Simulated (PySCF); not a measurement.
Choosing a molecule for a target property.

All species are isolated and taken at one optimised geometry, non-relativistic unless stated; the electronic structure was computed with PySCF and density fitting.

Dipoles, sizes and rotational constants follow the conformer. The torsions of the flexible species, by atom-mapped SMILES:
- `[CH2:1]=[C:2]=[C:3]([CH3:4])[CH2:5][CH2:6][CH2:7][CH3:8]`: C2–C3–C5–C6 -96°, C3–C5–C6–C7 180°, C5–C6–C7–C8 180°
- `[CH3:1][N:2]([CH:3]1[CH2:4][CH2:5]1)[SiH:6]([PH2:7])[PH2:8]`: C1–N2–C3–C4 -149°, C1–N2–Si6–P7 -29°, H–P7–Si6–N2 -71°, H–P7–Si6–N2 -164°, H–P8–Si6–N2 140°, H–P8–Si6–N2 -128°

The conformers of `CC[C@@H]1CC[C@H]2C[C@@H]12`, `C1CCC2(C1)CCC2` and `C[C@@H]1C[C@@H](C(F)(F)F)N[SiH2]1` aren't listed.

(1) Wanted: HOMO energy between -7.4 eV and -7 eV (PBE0/pcSseg-1) and HOMO–LUMO gap below 9.3 eV (PBE0/pcSseg-1), at GFN2-xTB geometries. Which candidate meets both?
A. `C1CCC2(C1)CCC2`
B. `C=C=C(C)CCCC`
C. `CN(C1CC1)[SiH](P)P`
D. `C[C@@H]1C[C@@H](C(F)(F)F)N[SiH2]1`
E. `[C@@H]12CC[C@H]([C@@H]1C2)CC`

## Answers

(1) D. Computed values:
| species | HOMO energy | HOMO–LUMO gap |
| --- | --- | --- |
| C1CCC2(C1)CCC2 | -8.08 eV | 9.49 eV |
| [C@@H]12CC[C@H]([C@@H]1C2)CC | -7.58 eV | 9.15 eV |
| C[C@@H]1C[C@@H](C(F)(F)F)N[SiH2]1 | -7.17 eV | 7.66 eV |
| C=C=C(C)CCCC | -6.82 eV | 7.51 eV |
| CN(C1CC1)[SiH](P)P | -6.35 eV | 6.47 eV |

Run times: 5 timed runs behind this (PBE0/pcSseg-1 NMR shielding; inputs of 20 to 22 atoms) took 34 s to 1.7 min of wall time each (median 51 s), on one thread of various Arm Neoverse and Intel Xeon processors (where recorded). Some hosts were shared with other jobs.
